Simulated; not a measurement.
Reactions of H$_{6}$OSSi$_{2}$, SMILES `O[SiH2][SiH2]S`.

Isolated molecules relaxed with PBE0-D4/def2-TZVP; ΔE leaves out vibrations. CBS: MP2 limit from def2 TZ/QZ plus the TZ coupled-cluster correction, frozen cores. This one scheme is used for every species. Functionals use def2-TZVPP. B3LYP here is the variant with VWN-RPA as its local correlation; programs differ in this. For Se outer-core shells are correlated without core-valence functions, which leaves a few kJ/mol of doubt a bond. Scalar relativity is left out up to krypton. One conformer a species, not always the lowest.

| reaction | B3LYP-D4 (kJ/mol) | r2SCAN-D4 (kJ/mol) | CCSD(T)/CBS(def2) (kJ/mol) |
| --- | --- | --- | --- |
| `O[SiH2][SiH2]S` + silanol → `O[SiH2][SiH2]O[SiH3]` + H₂S | -43 | -33 | -38 |
| `O[SiH2][SiH2]S` + `N=C=O` → `O=C=N[SiH2]O` + `[SiH3]S` | -106 | -101 | -109 |
| `O[SiH2][SiH2]S` + `CO[SiH2]S` → `CO[SiH2]S[SiH2]O` + `[SiH3]S` | -91 | -92 | -94 |
| `O[SiH2][SiH2]S` + `BC` → `CB[SiH2]S` + silanol | 14 | 14 | 11 |
| `O[SiH2][SiH2]S` + H₂Se → `O[SiH2][SiH2][SeH]` + H₂S | -8 | -7 | -10 |
| `O[SiH2][SiH2]S` + `O[SiH2][SiH3]` → `[SiH3][SiH2]O[SiH2]S` + silanol | -123 | -115 | -123 |

Largest T1 diagnostic: 0.018, for `N=C=O`.

Wall times of runs on species here: PBE0-D4/def2-TZVP vibrational analysis (12 runs), 2.9 s to 4 min each. They ran on 2 to 4 threads of various AMD EPYC, Arm Neoverse and Intel Xeon processors (where recorded), plus one NVIDIA H100 GPU for one of the runs. Some shared hosts and GPUs; development build.
